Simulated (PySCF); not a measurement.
**Nuclear quadrupole coupling in `N#C[C@]1(C(F)F)CO[SiH2]C1`**

Compound: C₅H₇F₂NOSi.
Cartesian coordinates in Å at the PBE0-D3(BJ)/def2-SVP level; atoms count from 1:
```xyz
17
C5H7F2NOSi angstrom
N     -0.4829    3.0169   -0.6269
C     -0.6677    1.8920   -0.4287
C     -0.9000    0.4646   -0.1939
C     -2.4081    0.2014   -0.2684
F     -3.0300    0.8349    0.7440
F     -2.6397   -1.1208   -0.1296
C     -0.3426    0.0679    1.2061
O      1.0472   -0.0735    1.1183
Si     1.5937   -0.4866   -0.4185
C     -0.1129   -0.3629   -1.2367
H     -2.8462    0.5383   -1.2232
H     -0.5921    0.8335    1.9546
H     -0.8230   -0.8802    1.5074
H      2.6091    0.4892   -0.8971
H      2.1532   -1.8670   -0.4635
H     -0.1416    0.0903   -2.2373
H     -0.5574   -1.3688   -1.2976
```

Field gradients from the PBE0/pcSseg-1 density (PySCF, non-relativistic), principal values in atomic units, ordered |Vxx| ≤ |Vyy| ≤ |Vzz|:

```json
{"atom": "N1", "Vxx": "0.4336", "Vyy": "0.5287", "Vzz": "-0.9623"}
{"atom": "O8", "Vxx": "-0.4554", "Vyy": "-1.2987", "Vzz": "1.7541"}
```

**Question.** Find the asymmetry η = (Vxx − Vyy)/Vzz and the couplings χ = eQV/h (234.96 MHz × Q in barn × V in au), with Q(14N) = 0.02044 b, Q(17O) = −0.0256 b.

**Answer.** 
```json
{"atom": "N1", "environment": "nitrile nitrogen", "nucleus": "14N", "η": "0.10", "χzz (MHz)": "-4.621", "χxx (MHz)": "2.082", "χyy (MHz)": "2.539"}
{"atom": "O8", "environment": "silyl ether oxygen", "nucleus": "17O", "η": "0.48", "χzz (MHz)": "-10.55", "χxx (MHz)": "2.74", "χyy (MHz)": "7.81"}
```

**Question.** What is Vzz at N1 in SI units (1 au = 9.71736 × 10²¹ V/m²)?

**Answer.** -0.9623 au = -9.351 × 10²¹ V/m².

**Question.** And the gradient at the other heavy atoms, for which no coupling is worked out here?

**Answer.** 
```tsv
atom	environment	Vzz (au)	η
C2	nitrile carbon	-0.377	0.04
C3	sp3 carbon next to a nitrile	0.157	0.38
C4	CHF2 carbon	-0.505	0.77
F5	fluorine of a CF2 group	2.921	0.10
F6	fluorine of a CF2 group	2.901	0.09
C7	sp3 carbon bound to oxygen	0.357	0.64
Si9	oxygen-bound silicon	0.635	0.07
C10	sp3 carbon bound to silicon	0.190	0.55
```

**Question.** What couplings would deuterons (Q(2H) = 0.00286 b) have in place of the hydrogens, at this geometry?

**Answer.** 
| atom | bonded to | bond length (Å) | Vzz (au) | η | χzz (kHz) |
| --- | --- | --- | --- | --- | --- |
| H11 | C4 | 1.103 | 0.2614 | 0.03 | 176 |
| H12 | C7 | 1.099 | 0.2789 | 0.04 | 187 |
| H13 | C7 | 1.105 | 0.2691 | 0.06 | 181 |
| H14 | Si9 | 1.487 | 0.1394 | 0.03 | 94 |
| H15 | Si9 | 1.490 | 0.1380 | 0.02 | 93 |
| H16 | C10 | 1.099 | 0.2958 | 0.06 | 199 |
| H17 | C10 | 1.101 | 0.2876 | 0.04 | 193 |

The structure is a single PBE0-D3(BJ)/def2-SVP conformer in the gas phase; no vibrational or solvent corrections. The small basis limits the accuracy of the gradients.

Time and hardware: the PBE0/pcSseg-1 NMR shielding run behind this (17 atoms in its input) took 45 s of wall time on one thread of Arm Neoverse V1, with a peak memory of 1.1 GiB. The host was shared, so the time is rough.
